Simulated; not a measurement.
System: C$_{3}$H$_{5}$O$_{2}$, charge -1, multiplicity 1. It need not be the lowest isomer of its formula. Whether it binds its extra electron was not tested at this geometry. 
Geometry from a B3LYP-D3(BJ)/def2-TZVP optimisation:
SMILES: CCC(=O)[O-]
```xyz
10

C     -1.8688     0.0360     0.3303
C     -0.6957     0.3699    -0.5850
C      0.7057    -0.0662    -0.0382
O      0.7898    -0.2218     1.2022
O      1.5982    -0.1837    -0.9078
H     -1.6718     0.4163     1.3331
H     -1.9944    -1.0465     0.4229
H     -2.8146     0.4555    -0.0359
H     -0.8255    -0.0734    -1.5764
H     -0.6446     1.4548    -0.7408
```
Charge -1, spin multiplicity 1.

Basis-set convergence of Hartree-Fock and CCSD correlation energies (hartree) with the program. Correlated levels leave the core frozen unless marked. No spin-orbit coupling. No relativistic terms. This anion needs diffuse functions, which these sets lack.

```csv
basis,functions,E(HF),"E(corr, CCSD)"
cc-pVDZ,95,-266.28153,-0.81837
cc-pVTZ,220,?,?
```

Question: Some entries are withheld; supply them.

Answer: 
- cc-pVTZ, E(HF): -266.36785
- cc-pVTZ, E(corr, CCSD): -1.00452
